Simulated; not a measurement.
Consider the cleavage of the Si–Al bond: `[CH3][AlH][SiH2][AlH2]` + H–F → `F[SiH2][AlH2]` + `[CH3][AlH2]`.

Computed with an electronic-structure code on PBE0-D4/def2-TZVP structures; ΔE is electronic, products minus reactants. CBS: MP2 limit from def2 TZ/QZ plus the TZ coupled-cluster correction, frozen cores. This one scheme is used for every species. Functionals use def2-TZVPP. Each species was taken in one conformer, which may not be the lowest.

| level | ΔE (eV) |
| --- | --- |
| B2PLYP | -1.04 |
| SCS-MP2/def2-TZVPP | -1.05 |

Q: What does CCSD(T)/CBS give? (Estimate.)

A: the program gave: -0.89 eV. The listed levels differ from it by -0.15, -0.16 eV.

Largest T1 diagnostic among the species: 0.013.

From PBE to PBE0 (25 % exact exchange), in def2-TZVPP and without D4, ΔE moves by −0.05 eV. In def2-TZVPP, CCSD(T) changes the Hartree–Fock value by +0.45 eV (the triples alone add +0.07 eV) and MP2 changes it by +0.40 eV.

CCSD(T)/CBS has its own doubt, a few kJ/mol and more with outer-core shells, so smaller differences from it don't rank the levels.

Wall-clock times of runs on species here (2 to 12 atoms): PBE0-D4/def2-TZVPP single point (4 runs), 0.15 to 2.8 s each on 2 to 4 threads; PBE0-D4/def2-TZVP vibrational analysis (3 runs), 1.2 to 54 s each on 2 threads. They ran on Arm Neoverse V1 or Arm Neoverse V2 (where recorded). Some hosts were shared, and the program was a development build.
